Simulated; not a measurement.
Nb IV, configuration [Kr] 4d2. All-electron calculation, Dirac Kohn-Sham, PBE, spin-unpolarised, spherical densities, finite nucleus; open shells are shared between the two j in proportion to 2j + 1; Fermi nuclear charge, rms radius 4.324 fm. Program: a radial shooting solver on a logarithmic mesh with Libxc functionals.

Normalised radial functions P(r) = r R(r) (large component), r in bohr:

```
   r/bohr * 3d3/2, o 4s1/2, + 4d3/2 (the largest magnitude, 1.52, reaches the edge; | marks zero, & curves that meet)
 0.001831                             &o
 0.002403                             &o
 0.003154                             & o
 0.004107                             & o
  0.00539                             & o
 0.007075                             &  o
 0.009213                             &  o
  0.01209                             &   o
  0.01575                             &   o
  0.02067                             &   o
  0.02713                             &  o
  0.03533                             +*o
  0.04637                             & *
  0.06038                          o  |+ *
  0.07925                        o    | +  *
    0.104                      o      |  +    *
   0.1355                        o    |   +        *
   0.1778                            o|    +             *
   0.2334                             |    o +                *
   0.3039                             |      +  o                *
   0.3989                             |    +   o                *
   0.5194                             |&                    *
   0.6817                   o    +    |             *
   0.8948           o       +         |       *
    1.165           o   +             |  *
    1.529               +o            |*
    2.007                 +     o     *
    2.614                     +     o *
    3.431                         +   &
    4.468                            +&
    5.864                             &
```

3d3/2: eigenvalue -229.29 eV, 0 radial nodes, <r> = 0.431 bohr, 90 % of the charge inside 0.691 bohr. 4s1/2: eigenvalue -88.904 eV, 3 radial nodes at r = 0.0458, 0.185, 0.531 bohr, <r> = 1.15 bohr, 90 % of the charge inside 1.67 bohr. 4d3/2: eigenvalue -30.731 eV, 1 radial node at r = 0.548 bohr, <r> = 1.71 bohr, 90 % of the charge inside 2.64 bohr.

Run time: the run behind this took 0.12 s of wall time on one thread (processor not recorded).
